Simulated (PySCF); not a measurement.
C₂H₇AsOSi.
Atom-mapped SMILES: `[CH3:1][C:2](=[O:3])[SiH2:4][AsH2:5]` (hydrogens: H6, H7, H8 on C1; H9, H10 on Si4; H11, H12 on As5)

Geometry (PBE0-D3(BJ)/def2-SVP, Å), atoms numbered from 1 in this order:
```
atom  x, y, z in Å
C1    -2.040   -0.319   -0.047
C2    -0.645   -0.191    0.501
O3    -0.335   -0.619    1.591
Si4    0.746    0.681   -0.549
As5    2.646    0.481    0.836
H6    -2.445    0.678   -0.287
H7    -2.019   -0.888   -0.991
H8    -2.689   -0.825    0.683
H9     0.842    0.036   -1.897
H10    0.385    2.119   -0.762
H11    3.590    0.862   -0.305
H12    2.759   -1.005    0.514
```

Level: PBE0/pcSseg-1 in PySCF, non-relativistic, on one gas-phase PBE0-D3(BJ)/def2-SVP geometry that isn't relaxed in the solvent. The solvent is an IEF-PCM continuum (cavity from Bondi-type radii × 1.2). Specific hydrogen bonds and non-electrostatic terms are outside this model. Spin–orbit coupling is left out although an atom past zinc is present.

```tsv
run	E − E(gas) (kcal/mol)	HOMO (eV)	HOMO–LUMO gap (eV)	dipole (D)
gas	0.00	-7.02	5.80	2.70
P	-3.72	-6.98	5.85	3.65
Q	-4.18	-6.98	5.86	3.78
```

Q: The runs were made in acetone and dichloromethane. Which run belongs to which solvent?

A: P = dichloromethane, Q = acetone. The dielectric constants are 8.93 (dichloromethane), 20.49 (acetone), and the energy falls further as ε rises. In this model the ground state sees the solvent through ε alone.

Q: How constant is the ratio of the lowering to (ε − 1)/(2ε + 1)?

A: 
```csv
solvent,(ε − 1)/(2ε + 1),E − E(gas) (kcal/mol),ratio (kcal/mol),polarisation term (kcal/mol)
dichloromethane,0.420,-3.72,-8.9,-4.49
acetone,0.464,-4.18,-9.0,-5.18
```

The ratio changes by +1.8 % in size from dichloromethane to acetone. The polarisation term is half the interaction of the solute with the induced surface charges.

Run times: 3 timed runs behind this (PBE0/pcSseg-1 NMR shielding; inputs of 12 atoms) needed 12 to 13 s of wall time each, on one thread of Arm Neoverse V2. The hosts were shared with other jobs, which can slow a run.
